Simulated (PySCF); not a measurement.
cyclopentadiene (C₅H₆), singlet, at a GFN2-xTB geometry; CCSD/STO-3G (PySCF).

Starting point, a job that works:

The PySCF input:
```python
from pyscf import gto, scf, cc

mol = gto.M(
    atom='''
C    -0.955990    0.740467   -0.180421
C     0.319283    1.146548   -0.139709
C     1.207952   -0.029505    0.097978
C     0.236621   -1.160126    0.184798
C    -1.007342   -0.692511    0.021173
H    -1.824880    1.354959   -0.336010
H     0.692112    2.147815   -0.254419
H     1.788391    0.078958    1.016814
H     1.922853   -0.169607   -0.715792
H     0.537096   -2.177839    0.354121
H    -1.918717   -1.263520    0.032363
''',
    basis='sto-3g',
    charge=0,
    spin=0,
    verbose=4,
)

mf = scf.RHF(mol)
mf.kernel()

mycc = cc.CCSD(mf)
mycc.kernel()
print('E(CCSD) = %.10f' % mycc.e_tot)
```

It converges to -190.81100 Eh.

Edit:
```diff
 mf = scf.RHF(mol)
+mf.max_cycle = 2
 mf.kernel()
```

**Question.** Predict the outcome of the edited job.

**Answer.** max_cycle is too small for the SCF. The SCF doesn't converge (`SCF not converged.`), but the job does not stop: CCSD runs on the unconverged orbitals, reports `CCSD converged` and gives -190.81083 Eh against -190.81100 Eh for the correct input.

Edit:
```diff
     charge=0,
-    spin=0,
+    spin=2,
 )
-mf = scf.RHF(mol)
+mf = scf.UHF(mol)
 mf.kernel()
```

**Question.** Predict the outcome of the edited job.

**Answer.** The spin was typed as 2, another state of the same parity. The run ends without an error, but with the wrong result: -190.67035 Eh against -190.81100 Eh for the correct input (88.3 kcal/mol). Signs: electrons (alpha, beta) 19, 17 in place of 18, 18; <S^2> 2.02 in place of 0.00.

Edit:
```diff
     charge=0,
-    spin=0,
+    spin=1,
 )
```

**Question.** Predict the outcome of the edited job.

**Answer.** spin was given the multiplicity 2S+1, but PySCF reads 2S. The program stops before any SCF cycle: `RuntimeError: Electron number 36 and spin 1 are not consistent`.

Edit:
```diff
 mf = scf.RHF(mol)
+mf.max_cycles = 200
+mf.conv_tol = 1e-2
 mf.kernel()
```

**Question.** Predict the outcome of the edited job.

**Answer.** mf.max_cycles is no attribute (max_cycle is), and conv_tol is loose. The run ends without an error and gives nearly the same energy, 4.9 µEh from the correct input's -190.81100 Eh.
